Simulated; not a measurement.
`C=C(F)C(=N)O` + silanol → `C=C(F)O[SiH3]` + `N=CO`  (substitution at a C–C bond)

Calculated with an electronic-structure code (gas phase, PBE0-D4/def2-TZVP geometries, no zero-point term in ΔE). CCSD(T)/CBS adds triple-zeta CCSD(T) − MP2 to the extrapolated MP2 energy (def2 sets, frozen cores). This one scheme is used for every species. DFT in def2-TZVPP. B3LYP here is the variant with VWN-RPA as its local correlation; programs differ in this. One conformer a species, not always the lowest.

```tsv
level	ΔE (kJ/mol)	difference from CCSD(T)/CBS
PBE-D4	14.9	-6.8
PBE0-D4	14.7	-7.0
B3LYP-D4	12.5	-9.2
ωB97X-V	12.1	-9.6
B2PLYP	14.8	-6.9
PBE	13.9	-7.8
r2SCAN	14.6	-7.1
PBE0	13.9	-7.8
B3LYP	11.0	-10.7
MP2/def2-TZVPP	22.3	0.6
SCS-MP2/def2-TZVPP	19.1	-2.6
CCSD/def2-TZVPP	17.2	-4.5
CCSD(T)/def2-TZVPP	19.4	-2.3
HF/CBS(def2)	4.4	-17.3
MP2/CBS(def2)	24.6	2.9
CCSD/CBS(def2)	19.6	-2.1
CCSD(T)/CBS	21.7	0
```

Largest T1 diagnostic among the species: 0.014.

In def2-TZVPP, CCSD(T) changes the Hartree–Fock value by +14.7 kJ/mol (the triples alone add +2.1 kJ/mol) and MP2 changes it by +17.7 kJ/mol.

CCSD(T)/CBS has its own doubt, a few kJ/mol and more with outer-core shells, so smaller differences from it don't rank the levels.

Wall times of runs on species here (6 to 10 atoms): PBE-D4/def2-TZVPP single point (4 runs), 0.9 to 1.8 s each; CCSD(T)/def2-TZVPP single point (4 runs), 5.5 s to 2.5 min each. They ran on 2 to 4 threads of Arm Neoverse V2 (where recorded). Some hosts were shared, and the program was a development build.
